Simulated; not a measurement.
## One step, several reactants

Four-centre ligand exchange: in every member these bonds form or tighten: F–Si, H–N; these break or loosen: F–H, N–Si. Only the spectator groups change.

Gas-phase electronic energies, without zero-point energy, by CCSD(T) at an estimated basis limit (MP2 extrapolated from triple and quadruple zeta, plus CCSD(T) − MP2 in triple zeta); the program, def2-TZVPP and QZVPP, frozen cores, on PBE0-D4/def2-TZVP structures. Extrapolation: Hartree–Fock as exp(−7.88 √X), correlation as X^−2.97. All energies, in kJ/mol, count from the separated reactants, without counterpoise correction; the start and end structures are the complexes reached by relaxing down from the saddle, and deeper ones may exist. Brackets give SMILES, or, where every atom is bracketed, only which atoms are joined. Steps whose reference was doubtful or whose search ended elsewhere are left out.

| reactants | products | start structure | saddle | end structure |
| --- | --- | --- | --- | --- |
| SiNH₃F₂ ([NH2][SiH]([F])[F]) + HF | SiHF₃ ([F][SiH]([F])[F]) + NH₃, still joined by a dative N–Si bond | -29.7 | 36.4 | -102.1 |
| SiNH₄Cl ([NH2][SiH2][Cl]) + HF | SiH₂ClF ([F][SiH2][Cl]) + NH₃ | -26.3 | 56.8 | -99.2 |
| SiNH₅ ([NH2][SiH3]) + HF | SiH₃F ([F][SiH3]) + NH₃ | -41.0 | ? | -97.7 |
| CH₇NSi ([CH3][SiH2][NH2]) + HF | CH₅FSi ([CH3][SiH2][F]) + NH₃ | -45.2 | 33.2 | -103.7 |

What is the height of the saddle for SiNH₅ ([NH2][SiH3]) + HF? (Judge from chemistry; the value comes from the calculation.)

By the calculation: 34.5 kJ/mol relative to the separated reactants, between the members at 33.2 and 36.4; above its start structure the barrier is 34.5 − (-41.0) ≈ 75.5 kJ/mol.

With the table complete: take k = (k_BT/h) exp(−E/k_BT), E being the saddle less the start structure. Which steps would take under a second at 373 K (100 °C)?

k = 1 s⁻¹ needs E = k_BT ln(k_BT/h × 1 s) = 0.03214 eV × 29.7 = 0.95 eV = 92 kJ/mol. Zero-point energy and entropy, left out here, can move a barrier by 0.15 eV or more, so: clearly faster: SiNH₃F₂ ([NH2][SiH]([F])[F]) + HF (66.1), SiNH₅ ([NH2][SiH3]) + HF (75.5); too close to call: SiNH₄Cl ([NH2][SiH2][Cl]) + HF (83.1), CH₇NSi ([CH3][SiH2][NH2]) + HF (78.4) (barriers in kJ/mol). These are rates out of the complex; where it is weakly bound it falls apart first at this temperature, and the saddle's height above the separated reactants, with the entropy of meeting, sets the rate.

Steps of this kind, hydrogen fluoride cutting a network bond, underlie vapour etching and the fluorination step of atomic layer etching.

T1 diagnostic: at most 0.012.

For scale, one of the runs: CCSD(T)/def2-TZVPP, 247 basis functions, launched by `dft run in.yaml --threads 4 --pin off --events-out ev --progress --plain --max-ram 9574MiB`. The run took 2.1 min on 4 CPU threads of an Arm Neoverse V1 (shared host), with 5.2 GiB of host memory at its peak.
